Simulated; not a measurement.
Results of a calculation; reference values are marked as such.
The neptunium ion Np10+, configuration [Hg] 5f1 6p2.

Level of theory: Dirac Kohn-Sham, LB94 model potential, spin-unpolarised, spherical densities, finite nucleus; open shells fill j = l - 1/2 first; Fermi nuclear charge, rms radius 5.7436 fm (a radial shooting solver on a logarithmic mesh with Libxc functionals).

Energy parts (eV):
kinetic: 967912.64
electron-nucleus: -2019822.42
Hartree: 280381.32
(The LB94 potential has no energy functional, so no total or exchange-correlation energy is given.)

Orbitals (lengths in bohr, moments of r in powers of bohr; <r^-3> diverges for s and p1/2; r(90%) holds 90 % of the orbital's charge):
orbital  occ.  eigenvalue (eV)  r(90%)  <r^-3>
1s1/2       2        -119249.0  0.0249       -
2s1/2       2        -22512.83  0.0879       -
2p1/2       2        -21762.76  0.0760       -
2p3/2       4        -17695.03  0.0898   36950
3s1/2       2        -5828.438   0.214       -
3p1/2       2        -5477.779   0.205       -
3p3/2       4        -4538.725   0.231    9203
3d3/2       4        -3971.083   0.207    1642
3d5/2       6        -3781.445   0.214    1255
4s1/2       2        -1611.223   0.451       -
4p1/2       2        -1451.406   0.453       -
4p3/2       4        -1206.487   0.504    2423
4d3/2       4        -948.1034   0.511   408.5
4d5/2       6        -903.0654   0.526   303.3
4f5/2       6        -563.8997   0.531   75.99
4f7/2       8        -551.9440   0.539   71.00
5s1/2       2        -478.6854   0.916       -
5p1/2       2        -415.4141   0.956       -
5p3/2       4        -354.5584    1.06   598.3
5d3/2       4        -260.3134    1.19   85.78
5d5/2       6        -251.0092    1.23   62.91
5f5/2       1        -147.6013    1.62   9.954
5f7/2       0        -146.0838    1.64   9.267
6s1/2       2        -188.1298    1.82       -
6p1/2       2        -166.1130    1.95       -
6p3/2       0        -150.8421    2.13   153.9

The highest occupied level is 5f5/2 at -147.60 eV. The configuration is held as typed, so some empty levels lie below it. The electron density at the nucleus is 6.764e+06 e/bohr^3. Summed over all electrons, <r^2> = 26.74 bohr^2, which gives a Langevin (diamagnetic) susceptibility term of -21.2 x 10^-6 cm^3/mol. The density falls to 0.001 e/bohr^3 at r = 2.64 bohr. For comparison, the ionisation energy in NIST's Atomic Spectra Database is 151 eV (theoretical). In exact Kohn-Sham theory the highest level is minus the ionisation energy; the functional's error, spin-orbit coupling or QED terms that a run lacks, the filling of open shells and the uncertainty of a tabulated value can all part the two.

Beside tabulated values, note that spin-unpolarised runs miss the spin-polarisation part of the exchange energy of open shells.

Time and hardware: the calculation behind this took 0.38 s (wall time) on one thread (processor not recorded).
